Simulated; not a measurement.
**Question.** Name a neutral molecule of C, S, Si and H with HOMO–LUMO gap (ωB97M-V/def2-TZVPP) between 11.40 and 11.70 eV and HOMO energy (B3LYP/def2-TZVPP) between -7.05 and -6.75 eV (PBE0-D4/def2-TZVP geometry).

**Answer.** `CCC[SiH2]S` (11.53 eV, -7.03 eV); `CC[SiH2]S` (11.55 eV, -7.04 eV). Other molecules can fit too; these were computed, each in one conformer that needn't be the lowest.

B3LYP here is the variant with VWN-RPA as its local correlation; programs differ in this.

Wall-clock time of a run on species here: PBE0-D4/def2-TZVP vibrational analysis, 2.6 min. It ran on 4 threads of Intel Xeon Platinum 8259CL. Shared host; development build.
